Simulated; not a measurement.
The rhenium ion Re3+, 72 electrons, occupied as [Kr] 4d10 4f14 5s1 5p6 5d4 6d1 (not the ground configuration). Calculated with a radial shooting solver on a logarithmic mesh with Libxc functionals: scalar-relativistic Kohn-Sham, r2SCAN, spin-unpolarised, spherical densities, finite nucleus; meta-GGA in the generalised Kohn-Sham scheme; Fermi nuclear charge, rms radius 5.3698 fm.

Unscreened Slater integrals over Kohn-Sham orbitals (cm^-1). Empty in this configuration: 6s.

\begin{tabular}{lr}
integral & value \\ \hline
F0(6d,6d) & 47693 \\
F2(6d,6d) & 26313 \\
F4(6d,6d) & 18117 \\
F0(6d,5d) & 59971 \\
F2(6d,5d) & 14974 \\
F4(6d,5d) & 6875.5 \\
G0(6d,5d) & 3520.8 \\
G2(6d,5d) & 4599.0 \\
G4(6d,5d) & 3813.7 \\
F0(6d,4f) & 64410 \\
F2(6d,4f) & 5972.2 \\
F4(6d,4f) & 2481.5 \\
G1(6d,4f) & 1710.7 \\
G3(6d,4f) & 1682.4 \\
G5(6d,4f) & 1366.7 \\
F0(6d,5p) & 61793 \\
F2(6d,5p) & 11947 \\
G1(6d,5p) & 6730.3 \\
G3(6d,5p) & 4745.8 \\
F0(6d,6s) & 56321 \\
G2(6d,6s) & 11410 \\
F0(5d,5d) & 126250 \\
F2(5d,5d) & 66676 \\
F4(5d,5d) & 44511 \\
F0(5d,4f) & 161230 \\
F2(5d,4f) & 39669 \\
F4(5d,4f) & 18942 \\
G1(5d,4f) & 14564 \\
G3(5d,4f) & 13203 \\
G5(5d,4f) & 10429 \\
F0(5d,5p) & 142180 \\
F2(5d,5p) & 71477 \\
G1(5d,5p) & 86015 \\
G3(5d,5p) & 53523 \\
F0(5d,6s) & 93935 \\
G2(5d,6s) & 22511 \\
F0(4f,4f) & 350940 \\
F2(4f,4f) & 171280 \\
F4(4f,4f) & 108410 \\
F6(4f,4f) & 78273 \\
F0(4f,5p) & 205140 \\
F2(4f,5p) & 65659 \\
G2(4f,5p) & 27663 \\
G4(4f,5p) & 22699 \\
F0(4f,6s) & 106320 \\
G3(4f,6s) & 3992.7 \\
F0(5p,5p) & 167920 \\
F2(5p,5p) & 91010 \\
F0(5p,6s) & 98977 \\
G1(5p,6s) & 8746.6 \\
F0(6s,6s) & 80965 \\
\end{tabular}

Derived for the open shells (J is the average intra-shell exchange parameter used in DFT+U). 5d: Racah B = F2/49 - 5 F4/441 = 856.1 cm^-1, C = 35 F4/441 = 3533 cm^-1, C/B = 4.13, F4/F2 = 0.668, J = (F2 + F4)/14 = 7942 cm^-1. 6d: Racah B = F2/49 - 5 F4/441 = 331.6 cm^-1, C = 35 F4/441 = 1438 cm^-1, C/B = 4.34, F4/F2 = 0.689, J = (F2 + F4)/14 = 3174 cm^-1.

The calculation behind this took 0.15 s (wall time) on one thread (processor not recorded).
